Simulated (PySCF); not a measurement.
A GIAO shielding run with PySCF 2.14 (density fitting, non-relativistic, gas phase) on `InChI=1S/C7H11NO/c8-6-7-4-2-1-3-5-9-7/h7H,1-5H2/t7-/m1/s1`:

```
{"job": {"kind": "nmr", "xc": "PBE0", "basis": "pcSseg-1"}, "charge": 0, "multiplicity": 1}
N      3.322693     1.469049     0.706638
C      2.523726     0.958790     0.067694
C      1.460967     0.320354    -0.700135
C      1.062625    -0.986152     0.024375
C     -0.338975    -1.473697    -0.347469
C     -1.434541    -0.815176     0.492373
C     -1.700656     0.637980     0.107367
C     -0.449629     1.518434     0.132585
O      0.410746     1.226378    -0.952953
H      1.855563     0.088665    -1.699071
H      1.116222    -0.838837     1.106292
H      1.805783    -1.742524    -0.235867
H     -0.525979    -1.288096    -1.406888
H     -0.379797    -2.552442    -0.183042
H     -1.156934    -0.871043     1.548392
H     -2.362362    -1.377746     0.367234
H     -2.108794     0.675696    -0.904673
H     -2.440194     1.062747     0.788243
H     -0.741788     2.564658    -0.004496
H      0.076176     1.433639     1.090367
```

Hardware: 1 thread of an Arm Neoverse V2, shared host. The job also computes population analyses, field gradients, ring-centre shieldings.

(1) How large is the calculation?

(2) How long does it take?

Answers

(1) 68 electrons, 208 basis functions and 1068 auxiliary functions.

(2) 35 s of wall time, with 15 SCF cycles and 5 response iterations. Times on a shared host scatter by some tens of per cent.
